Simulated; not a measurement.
CH5InN2 (`N=[C](N)[InH2]`). Total charge 0; spin multiplicity 1. In: def2 effective core potential. The geometry is a stationary point of PBE0-D4/def2-TZVP. It is one conformer, not always the lowest.

```xyz
9

N    -0.824   -0.788    1.326
C    -0.259    0.015    0.510
N    -0.202    1.345    0.819
In    0.717   -0.636   -1.337
H    -0.754   -1.752    1.022
H    -0.760    1.653    1.604
H    -0.030    2.018    0.096
H     1.308    0.492   -2.505
H     0.805   -2.347   -1.535
```

(1) What is the dipole moment at PBE/def2-TZVPP? (An estimate is asked.)

(2) And with r2SCAN, B3LYP, ωB97M-V? (Best estimate.)

(3) Give the Mulliken charges with PBE, ωB97M-V, r2SCAN in def2-TZVPP. (Estimate.)

## Answers

(1) The program gave: 2.11 D, with components (0.47, 1.41, -1.50) D in this frame, pointing from negative to positive charge.

(2) The program gave: r2SCAN 2.23 D, B3LYP 2.32 D, ωB97M-V 2.48 D.

(3) Computed: 
| atom | PBE | ωB97M-V | r2SCAN |
| --- | --- | --- | --- |
| N1 | -0.28 | -0.29 | -0.37 |
| C2 | -0.08 | -0.05 | -0.01 |
| N3 | -0.26 | -0.23 | -0.32 |
| In4 | 0.40 | 0.38 | 0.48 |
| H5 | 0.16 | 0.12 | 0.16 |
| H6 | 0.15 | 0.13 | 0.17 |
| H7 | 0.17 | 0.13 | 0.17 |
| H8 | -0.13 | -0.09 | -0.14 |
| H9 | -0.13 | -0.09 | -0.14 |

B3LYP here is the variant with VWN-RPA as its local correlation; programs differ in this.

Wall times of runs on this molecule (9 atoms): PBE0-D4/def2-TZVPP single point, 4 s; B97M-V/def2-TZVPP single point, 13 s; wB97M-V/def2-TZVPP single point, 17 s; PBE0-D4/def2-TZVP relaxation, 97 s; PBE0-D4/def2-TZVP vibrational analysis, 3 min. They ran on 2 threads of Arm Neoverse V1. The hosts were shared, and the program was a development build.
